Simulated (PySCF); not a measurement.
Radial density of Rn²⁺ (radon, charge +2)

UHF, [Xe] 4f14 5d10 6s2 6p3 7s1, high-spin 5S determinant (an excited configuration). Calculation: PySCF 2.14, in x2c-TZVPPall with one added diffuse shell each of s, p, d, f type (12s8p7d4f, 99 functions); scalar relativity by spin-free X2C-1e.

| r (bohr) | 4πr²ρ (e/bohr) | 4πr²(ρα − ρβ) |
| --- | --- | --- |
| 0.0118 | 121.4 | 0.0141 |
| 0.0199 | 107.0 | 0.0376 |
| 0.0335 | 145.8 | 0.0565 |
| 0.0564 | 155.9 | -0.0011 |
| 0.0948 | 134.7 | 0.0475 |
| 0.160 | 138.5 | 0.0317 |
| 0.268 | 97.90 | 0.1623 |
| 0.451 | 72.47 | 0.0086 |
| 0.759 | 30.66 | 0.3564 |
| 1.28 | 12.33 | 0.5184 |
| 2.15 | 3.295 | 1.8549 |
| 3.61 | 0.6474 | 0.6071 |
| 6.08 | 0.08094 | 0.0809 |
| 10.2 | 2.700e-05 | 0.0000 |

Densities and radii are taken from the X2C orbitals without a picture-change correction, which distorts them close to the nucleus.

Spin-orbit coupling, which splits the p, d and f shells strongly at this Z, is absent. Spin-orbit coupling is strong in this species (close to jj coupling), so the high-spin LS determinant is a model state, not a physical level. The outer electron is Rydberg-like, and this basis confines it to a smaller radius and binds it less than a complete one would.
